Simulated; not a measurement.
Reactions of F₄Sn (`[F][Sn]([F])([F])[F]`).

Computed with an electronic-structure code on PBE0-D4/def2-TZVP structures; ΔE is electronic, products minus reactants. CCSD(T)/CBS adds triple-zeta CCSD(T) − MP2 to the extrapolated MP2 energy (def2 sets, frozen cores). This one scheme is used for every species. Double bonds are as drawn, so ΔE can hold a change between cis and trans. def2 core potentials past Kr. For Br, I, Sn outer-core shells are correlated without core-valence functions, which leaves a few kJ/mol of doubt a bond. Scalar relativity is left out up to krypton. Each species was taken in one conformer, which may not be the lowest.

```csv
reaction,CCSD(T)/CBS(def2) (kcal/mol)
`[F][Sn]([F])([F])[F]` + H₂S → `[F][Sn]([F])([F])[SH]` + H–F,-8.6
`[F][Sn]([F])([F])[F]` + `[SiH3]/C=C/Br` → `[F][Sn]([F])([F])[Br]` + `F/C=C/[SiH3]`,-9.5
`[F][Sn]([F])([F])[F]` + `N=C=O` → `O=C=[N][Sn]([F])([F])[F]` + H–F,?
`[F][Sn]([F])([F])[F]` + `F[CH2][AlH][I]` → `[F][Sn]([F])([F])[I]` + `F[CH2][AlH][F]`,-25.1
```

(1) Fill in the missing values. (Best estimate.)

Largest T1 diagnostic: 0.018, for `N=C=O`.

Results:

(1) Computed: `[F][Sn]([F])([F])[F]` + `N=C=O` → `O=C=[N][Sn]([F])([F])[F]` + H–F: -1.1 kcal/mol.

Wall times of runs on species here (2 to 9 atoms): PBE0-D4/def2-TZVP relaxation (12 runs), 0.6 to 32 s each; PBE0-D4/def2-TZVP vibrational analysis (11 runs), 1.2 s to 2.2 min each. They ran on 2 to 4 threads of various Arm Neoverse processors (where recorded). Some hosts were shared with other jobs. The program was a development build.
